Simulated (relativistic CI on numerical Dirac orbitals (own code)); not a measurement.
Slater and spin-orbit integrals, Md⁵²⁺

Calculated at this level of theory: Dirac-Coulomb-Breit CI, separate exchange-only KLI orbitals for each configuration, model QED (radiative potential, 1s self-energy scaled to tabulated hydrogen-like ionisation energies), unscaled Slater integrals (own radial code, finite nucleus).

Slater integrals F^k, G^k are unscaled and averaged over j, outside the closed core [Ar] 3d10; ζ comes from projecting the Hamiltonian with its Breit term on Σ l·s of the shell.

- 4s2 4p6 4d10 4f3: F^2(4f,4f) = 408800, F^4(4f,4f) = 268540, F^6(4f,4f) = 197080, ζ(4f) = 58159 cm⁻¹; <r>(4f) = 0.2612, <r^2>(4f) = 0.0773 (bohr units).
- 4s2 4p6 4d9 4f4: ζ(4d) = 272280, F^2(4f,4f) = 408240, F^4(4f,4f) = 268150, F^6(4f,4f) = 196790, F^2(4d,4f) = 355790, F^4(4d,4f) = 230610, G^1(4d,4f) = 352750, G^3(4d,4f) = 246700, G^5(4d,4f) = 182300, ζ(4f) = 57802 cm⁻¹; <r>(4d) = 0.2829, <r^2>(4d) = 0.09174, <r>(4f) = 0.2615, <r^2>(4f) = 0.07749 (bohr units).
- 4s2 4p6 4d10 4f2 5s: F^2(4f,4f) = 411200, F^4(4f,4f) = 270200, F^6(4f,4f) = 198330, ζ(4f) = 58958, G^3(4f,5s) = 53183 cm⁻¹; <r>(4f) = 0.2599, <r^2>(4f) = 0.07651, <r>(5s) = 0.4628, <r^2>(5s) = 0.2396 (bohr units).

Averages of the first 10 configurations, taken without configuration mixing, which lowers the lowest level and can move excited configurations by several eV; other configurations of the list can lie among them:

```json
{"Configuration": "4s2 4p6 4d10 4f3", "Parity": "odd", "States": "364", "Average energy above the lowest level (eV)": "53.7"}
{"Configuration": "4s2 4p6 4d9 4f4", "Parity": "even", "States": "10010", "Average energy above the lowest level (eV)": "459.3"}
{"Configuration": "4s2 4p6 4d10 4f2 5s", "Parity": "even", "States": "182", "Average energy above the lowest level (eV)": "602.8"}
{"Configuration": "4s2 4p5 4d10 4f4", "Parity": "odd", "States": "6006", "Average energy above the lowest level (eV)": "971.0"}
{"Configuration": "4s2 4p6 4d10 4f2 5p", "Parity": "odd", "States": "546", "Average energy above the lowest level (eV)": "815.7"}
{"Configuration": "4s2 4p6 4d10 4f 5s2", "Parity": "odd", "States": "14", "Average energy above the lowest level (eV)": "1170.0"}
{"Configuration": "4s 4p6 4d10 4f4", "Parity": "even", "States": "2002", "Average energy above the lowest level (eV)": "1474.4"}
{"Configuration": "4s2 4p6 4d9 4f3 5s", "Parity": "odd", "States": "7280", "Average energy above the lowest level (eV)": "1003.9"}
{"Configuration": "4s2 4p6 4d10 4f 5s 5p", "Parity": "even", "States": "168", "Average energy above the lowest level (eV)": "1378.4"}
{"Configuration": "4s2 4p6 4d10 4f2 5d", "Parity": "even", "States": "910", "Average energy above the lowest level (eV)": "1035.7"}
```

The calculation behind this took 4.2 s of wall time on one thread (processor not recorded).
